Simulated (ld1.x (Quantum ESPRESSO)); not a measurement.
cerium (Ce): ultrasoft pseudisation with LDA (PZ), fully relativistic reference atom.

ld1.x (Quantum ESPRESSO) 7.5 was run on this input:

```
&input
   title='Ce', zed=58., rel=2, dft='PZ', iswitch=3,
   config='[Xe] 4f1 5d2 5f-2 6s1 6p0', rel_dist='average',
   nld=7, rlderiv=3.50, eminld=-5.0, emaxld=5.0, deld=0.02
 /
 &inputp
   pseudotype=3, tm=.true., lloc=-2, rcloc=2.45,
   nlcc=.true., new_core_ps=.true., rcore=2.50,
   which_augfun='PSQ', rmatch_augfun_nc=.true.,
   file_pseudopw='Ce.UPF', file_wfcaegen='ae.wfc', file_wfcncgen='nc.wfc', file_beta='beta', file_chi='chi', file_wfcusgen='us.wfc'
 /
7
5S  1  0   2.00   0.00  2.45  2.85  0.0
6S  2  0   1.00   0.00  2.45  2.85  0.0
5P  2  1   6.00   0.00  2.65  2.90  0.0
6P  3  1   0.00   0.00  2.65  2.90  0.0
5D  3  2   2.00   0.00  2.60  3.20  0.0
5D  3  2   0.00   2.35  2.60  3.20  0.0
5F  4  3  -2.00  -0.15  2.20  2.70  0.0
 &test
   configts(1)='5s2 5p6 5d2 6s1 6p0'
 /
```

Command:

```bash
ld1.x < Ce.in > Ce.out
```

The program printed (shortened: banner, matrices, multipoles, cross overlaps and the repeated all-electron block are left out):

```
[... start of the log left out ...]

     Wfc 6S LC norm =  0.99997595 SC norm =  0.00002256 missing  0.00000149

     Wfc 5P LC norm =  0.99983214 SC norm =  0.00016782 missing  0.00000004

     Wfc 5P LC norm =  0.99984720 SC norm =  0.00015263 missing  0.00000017

     Wfc 6P LC norm =  0.99998741 SC norm =  0.00001223 missing  0.00000036

     Wfc 6P LC norm =  0.99998864 SC norm =  0.00000947 missing  0.00000189

     Wfc 5D LC norm =  0.99994551 SC norm =  0.00005446 missing  0.00000003

     Wfc 5D LC norm =  0.99994843 SC norm =  0.00004879 missing  0.00000279
      Wfc-us  5S rcutus= 2.828  Estimated cut-off energy=     7.18 Ry
      Wfc-us  6S rcutus= 2.828  Estimated cut-off energy=    14.62 Ry
      Wfc-us  5P rcutus= 2.900  Estimated cut-off energy=    10.31 Ry
      Wfc-us  5P rcutus= 2.900  Estimated cut-off energy=    10.20 Ry
      Wfc-us  6P rcutus= 2.900  Estimated cut-off energy=    19.23 Ry
      Wfc-us  6P rcutus= 2.900  Estimated cut-off energy=    18.91 Ry
      Wfc-us  5D rcutus= 3.205  Estimated cut-off energy=    11.15 Ry
      Wfc-us  5D rcutus= 3.205  Estimated cut-off energy=    11.13 Ry
      Wfc-us  5D rcutus= 3.205  Estimated cut-off energy=    10.61 Ry
      Wfc-us  5D rcutus= 3.205  Estimated cut-off energy=    10.52 Ry
      Wfc-us  5F rcutus= 2.690  Estimated cut-off energy=    35.44 Ry
      Wfc-us  5F rcutus= 2.690  Estimated cut-off energy=    34.10 Ry

     Q pseudized with Bessel functions
     Expected ecutrho=     120.3284 due to l1=  3   l2=  3

 %%%%%%%%%%%%%%%%%%%%%%%%%%%%%%%%%%%%%%%%%%%%%%%%%%%%%%%%%%%%%%%%%%%%%%%%%%%%%%
     Error in routine chargeps (1):
     negative rho
 %%%%%%%%%%%%%%%%%%%%%%%%%%%%%%%%%%%%%%%%%%%%%%%%%%%%%%%%%%%%%%%%%%%%%%%%%%%%%%

     stopping ...
```

The run stopped because the spherical valence density built from the smooth waves and the augmentation charge turned negative at some radius.

The run took about 0.24 s on one core of a shared server CPU.
